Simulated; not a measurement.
S, 16 electrons, occupied as [Ne] 3s2 3p4. Calculated with a radial shooting solver on a logarithmic mesh with Libxc functionals: Dirac Kohn-Sham, PBE, spin-unpolarised, spherical densities, finite nucleus; open shells fill j = l - 1/2 first; Fermi nuclear charge, rms radius 3.2611 fm.

Radial electron density D(r) = 4 pi r^2 rho(r):

r (bohr),D(r) (e/bohr)
0.005822,0.9803
0.007461,1.522
0.009485,2.298
0.01215,3.453
0.01558,5.066
0.01996,7.209
0.02537,9.774
0.03252,12.75
0.04167,15.64
0.05339,17.76
0.06842,18.36
0.08698,17.17
0.1115,14.67
0.1428,12.47
0.183,12.35
0.2327,14.53
0.2982,17.19
0.3821,17.22
0.4897,13.40
0.6225,8.008
0.7977,4.008
1.022,2.962
1.31,3.434
1.665,3.425
2.134,2.457
2.735,1.255
3.504,0.4599
4.455,0.1260
5.709,0.02210
7.315,0.002255

D(r) has 3 maxima, at r = 0.0657, 0.339, 1.48 bohr, and minima at 0.164, 1.01 bohr, inside which lie 2.18, 10.35 electrons.

Timing: the calculation behind this took 0.04 s of wall time on one thread (processor not recorded).
